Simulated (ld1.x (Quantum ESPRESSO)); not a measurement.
**Which change was made? (At, TM semilocal)**

astatine (At), norm-conserving Troullier–Martins (semilocal form), made with ld1.x (Quantum ESPRESSO) 7.5 (PBE, scalar-relativistic). Core [Xe] 4f14, reference 5d10 6s2 6p5. Waves: 6s (bound): rc 1.85 bohr; 6p (bound): rc 1.60 bohr; 5d (bound): rc 1.35 bohr. Local part: the d channel. Core correction: none.

Cutoffs, loose and tight: the cutoffs (Ry, on a coarse ladder) from which the occupation-weighted sum of valence levels, in a spherical-Bessel basis at the reference potential, stays within 10 and 1 mRy of its value at 400 Ry. They do not see the model core or the augmentation charge, which bear on the density cutoff. Test errors are all-electron minus pseudo excitation energies from the reference, over the configurations 5d10 6s2 6p4; 5d10 6s2 6p3; 5d10 6s2 6p2; 5d10 6s1 6p6; 5d10 6s2 6p1; 5d10 6s2 6p4.5; 5d9 6s2 6p5; variants that change the core or the reference have their own tests. The largest error is taken over the tests solved by every variant that gives reliable tests at all, those not shown here included: 5d10 6s1 6p6; 5d10 6s2 6p1; 5d10 6s2 6p2; 5d10 6s2 6p3; 5d10 6s2 6p4; 5d10 6s2 6p4.5.

The base gives: outcome: generated; cutoff, loose: 90 Ry; cutoff, tight: 160 Ry; bound ghosts: none; largest test error (meV): +78.

(1) After one change the result is: outcome: generated; cutoff, loose: 70 Ry; cutoff, tight: 110 Ry; bound ghosts: none; largest test error (meV): +30. Which change was it?
A. all radii scaled by about 0.80 (s 1.48, p 1.28, d 1.08 bohr)
B. all radii scaled by about 1.07 (s 1.98, p 1.70, d 1.44 bohr)
C. all radii scaled by about 1.29 (s 2.38, p 2.06, d 1.74 bohr)

Answers

(1) C. The others give: all radii scaled by about 1.07 (s 1.98, p 1.70, d 1.44 bohr) → outcome: generated; cutoff, loose: 70 Ry; cutoff, tight: 120 Ry; bound ghosts: none; largest test error (meV): +42 | all radii scaled by about 0.80 (s 1.48, p 1.28, d 1.08 bohr) → outcome: generated, misses its reference levels by 1.83 eV; cutoff, loose: 230 Ry; cutoff, tight: over 300 Ry; bound ghosts: none; largest test error (meV): -440.

Timing: 4 timed runs behind this took 1.4 to 2.8 s of wall time each, on one thread (processor not recorded).
